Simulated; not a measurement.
Relaxation of [disulfane]+ (intended: bonds S1–S2, S1–H3, S2–H4; reference geometry (rough parent molecule geometry)). Method: PBE/def2-TZVP, unrestricted as run.

Input:
```yaml
crystal:
  periodic: [false, false, false]
  atoms:
    - { symbol: S, position_ang: [-0.9019, 0.4439, 0.487] }
    - { symbol: S, position_ang: [0.9002, 0.4572, -0.4778] }
    - { symbol: H, position_ang: [-1.5306, -0.4505, -0.2923] }
    - { symbol: H, position_ang: [1.5324, -0.4506, 0.2831] }
basis:
  gaussian: { orbitals: def2-TZVP }
hamiltonian:
  xc: pbe
total_charge: 1
magnetization:
  spin_polarized: true
  initial_magnetization: 1
relax:
  f_tol: 0.004
  max_steps: 150
  escape_saddle: false
```

Output:

```
[...]
integrals: 0.02 GiB planned
610 factors; their error is unknown
mean field: 0.21 GiB planned
mean field evaluation 1: about -21683.1669 eV, gradient 1.9e1 eV
mean field evaluation 2: about -21682.9523 eV, gradient 2.1e1 eV
mean field evaluation 4: about -21684.3779 eV, gradient 9.9e0 eV
mean field evaluation 8: about -21685.0827 eV, gradient 1.1e-1 eV
mean field evaluation 16: about -21685.0828 eV, gradient 8.0e-5 eV
mean field evaluation 32: about -21684.9239 eV, gradient 9.1e-6 eV
mean field -21685.08278559 eV, -796.9120936934 hartree, gradient 8.4e-6 eV, S^2 0.752586; 3 other end points of the search recorded, 0 dependent functions left out
the calculation of the forces begins
reference -21685.08281518 eV, -796.9120947807 hartree; 17, 16 occupied and 69, 70 virtual orbitals, 610 factors
relax step   1: F+E_penalty+E_count = -21685.08278559 eV  Δ(F+E_penalty+E_count) = +0.000e0 eV  max|allowed force component| = 1.367e0 eV/Å  Δτ_max = 0.0000 Å  (93 SCF iters, accepted)
these checks for a lower state are left out or cut short: starts, cluster_reference, orbital_swaps, neighbouring_geometries, increment
integrals: 0.02 GiB planned
610 factors; their error is unknown
mean field: 0.21 GiB planned
mean field -21685.60544103 eV, -796.9313009267 hartree, gradient 2.4e-5 eV, S^2 0.752689; 1 other end points of the search recorded, 0 dependent functions left out
the calculation of the forces begins
reference -21685.60547063 eV, -796.9313020142 hartree; 17, 16 occupied and 69, 70 virtual orbitals, 610 factors
relax step   2: F+E_penalty+E_count = -21685.60544103 eV  Δ(F+E_penalty+E_count) = -5.227e-1 eV  max|allowed force component| = 1.136e0 eV/Å  Δτ_max = 0.1949 Å  (60 SCF iters, accepted)
these checks for a lower state are left out or cut short: starts, cluster_reference, orbital_swaps, neighbouring_geometries, increment
integrals: 0.02 GiB planned
610 factors; their error is unknown
mean field: 0.21 GiB planned
mean field -21685.85866786 eV, -796.9406068409 hartree, gradient 1.9e-5 eV, S^2 0.752946; 0 other end points of the search recorded, 0 dependent functions left out
the calculation of the forces begins
reference -21685.85869792 eV, -796.9406079457 hartree; 17, 16 occupied and 69, 70 virtual orbitals, 610 factors
relax step   3: F+E_penalty+E_count = -21685.85866786 eV  Δ(F+E_penalty+E_count) = -2.532e-1 eV  max|allowed force component| = 9.195e-1 eV/Å  Δτ_max = 0.1940 Å  (33 SCF iters, accepted)
these checks for a lower state are left out or cut short: starts, cluster_reference, orbital_swaps, neighbouring_geometries, increment
integrals: 0.02 GiB planned
610 factors; their error is unknown
mean field: 0.21 GiB planned
mean field -21685.96743464 eV, -796.9446039462 hartree, gradient 2.0e-5 eV, S^2 0.753099; 0 other end points of the search recorded, 0 dependent functions left out
the calculation of the forces begins
reference -21685.96746433 eV, -796.9446050374 hartree; 17, 16 occupied and 69, 70 virtual orbitals, 610 factors
relax step   4: F+E_penalty+E_count = -21685.96743464 eV  Δ(F+E_penalty+E_count) = -1.088e-1 eV  max|allowed force component| = 8.008e-1 eV/Å  Δτ_max = 0.1307 Å  (30 SCF iters, accepted)
these checks for a lower state are left out or cut short: starts, cluster_reference, orbital_swaps, neighbouring_geometries, increment
integrals: 0.02 GiB planned
610 factors; their error is unknown
mean field: 0.21 GiB planned
mean field evaluation 64: about -21685.9734 eV, gradient 2.9e0 eV
mean field -21686.02094270 eV, -796.9465703313 hartree, gradient 2.1e-5 eV, S^2 0.753068; 0 other end points of the search recorded, 0 dependent functions left out
the calculation of the forces begins
reference -21686.02097224 eV, -796.9465714168 hartree; 17, 16 occupied and 69, 70 virtual orbitals, 610 factors
relax step   5: F+E_penalty+E_count = -21686.02094270 eV  Δ(F+E_penalty+E_count) = -5.351e-2 eV  max|allowed force component| = 1.333e-1 eV/Å  Δτ_max = 0.0602 Å  (29 SCF iters, accepted)
these checks for a lower state are left out or cut short: starts, cluster_reference, orbital_swaps, neighbouring_geometries, increment
integrals: 0.02 GiB planned
610 factors; their error is unknown
mean field: 0.21 GiB planned
mean field -21686.01947635 eV, -796.9465164439 hartree, gradient 2.2e-5 eV, S^2 0.753072; 0 other end points of the search recorded, 0 dependent functions left out
the calculation of the forces begins
reference -21686.01950589 eV, -796.9465175296 hartree; 17, 16 occupied and 69, 70 virtual orbitals, 610 factors
relax step   6: F+E_penalty+E_count = -21686.01947635 eV  Δ(F+E_penalty+E_count) = +1.466e-3 eV  max|allowed force component| = 1.295e-1 eV/Å  Δτ_max = 0.0262 Å  (29 SCF iters, rejected (line search))
these checks for a lower state are left out or cut short: starts, cluster_reference, orbital_swaps, neighbouring_geometries, increment
integrals: 0.02 GiB planned
610 factors; their error is unknown
mean field: 0.21 GiB planned
mean field -21686.02210946 eV, -796.9466132088 hartree, gradient 2.6e-5 eV, S^2 0.753072; 0 other end points of the search recorded, 0 dependent functions left out
the calculation of the forces begins
reference -21686.02213900 eV, -796.9466142946 hartree; 17, 16 occupied and 69, 70 virtual orbitals, 610 factors
relax step   7: F+E_penalty+E_count = -21686.02210946 eV  Δ(F+E_penalty+E_count) = -1.167e-3 eV  max|allowed force component| = 6.827e-3 eV/Å  Δτ_max = 0.0066 Å  (29 SCF iters, accepted)
these checks for a lower state are left out or cut short: starts, cluster_reference, orbital_swaps, neighbouring_geometries, increment
integrals: 0.02 GiB planned
610 factors; their error is unknown
mean field: 0.21 GiB planned
mean field -21686.02211160 eV, -796.9466132876 hartree, gradient 3.5e-5 eV, S^2 0.753072; 0 other end points of the search recorded, 0 dependent functions left out
the calculation of the forces begins
reference -21686.02214115 eV, -796.9466143735 hartree; 17, 16 occupied and 69, 70 virtual orbitals, 610 factors
relax step   8: F+E_penalty+E_count = -21686.02211160 eV  Δ(F+E_penalty+E_count) = -2.145e-6 eV  max|allowed force component| = 4.978e-4 eV/Å  Δτ_max = 0.0005 Å  (21 SCF iters, accepted)
integrals: 0.02 GiB planned
610 factors; their error is unknown
mean field: 0.21 GiB planned
mean field evaluation 96: about -21686.0221 eV, gradient 8.0e-2 eV
mean field -21686.02211160 eV, -796.9466132876 hartree, gradient 3.5e-5 eV, S^2 0.753072; 1 other end points of the search recorded, 0 dependent functions left out
the calculation of the forces begins
reference -21686.02214115 eV, -796.9466143735 hartree; 17, 16 occupied and 69, 70 virtual orbitals, 610 factors
Total energy: -21686.02214115 eV, -796.9466143735 hartree
Atom 0 at    -0.802692    -0.007743     0.607503 Å, force     0.000498    -0.000006    -0.000305 eV/Å
Atom 1 at     0.802742     0.007754    -0.607503 Å, force    -0.000498    -0.000014     0.000305 eV/Å
Atom 2 at    -1.691687     0.001211    -0.431664 Å, force    -0.000290     0.000010    -0.000108 eV/Å
Atom 3 at     1.691737    -0.001223     0.431664 Å, force     0.000290     0.000009     0.000108 eV/Å
Dipole moment:     0.000000    -0.000003    -0.000000 e Å
```

Vibrations at the relaxed geometry, end of the output:

```
these checks for a lower state are left out or cut short: stability, starts, cluster_reference, orbital_swaps, neighbouring_geometries, increment
integrals: 0.02 GiB planned
610 factors; their error is unknown
mean field: 0.21 GiB planned
mean field -21686.02206628 eV, -796.9466116219 hartree, gradient 1.6e-6 eV, S^2 0.753071; 0 other end points of the search recorded, 0 dependent functions left out
the calculation of the forces begins
reference -21686.02209582 eV, -796.9466127076 hartree; 17, 16 occupied and 69, 70 virtual orbitals, 610 factors
Total energy: -21686.02214199 eV, -796.9466144044 hartree
Atom 0 at    -0.802692    -0.007743     0.607503 Å, force     0.000491    -0.000006    -0.000301 eV/Å
Atom 1 at     0.802742     0.007754    -0.607503 Å, force    -0.000491    -0.000014     0.000301 eV/Å
Atom 2 at    -1.691687     0.001211    -0.431664 Å, force    -0.000289     0.000010    -0.000107 eV/Å
Atom 3 at     1.691737    -0.001223     0.431664 Å, force     0.000289     0.000009     0.000107 eV/Å
Dipole moment:     0.000000    -0.000003    -0.000000 e Å
Vibrations: 487.91 576.13 760.92 1017.58 2534.73 2539.84 cm⁻¹, zero-point energy 0.490798 eV
```

Outcome: the intended bonds are there; minimum. <S²> = 0.75. Bonds are judged by distance (1.2 times the sum of covalent radii, 1.32 for bridging hydrogen, 1.5 where pieces are held stiffly; atoms across a flat four-ring of two O, N, S or halogen bridges, and doubly bridged s-block atoms, are not joined).
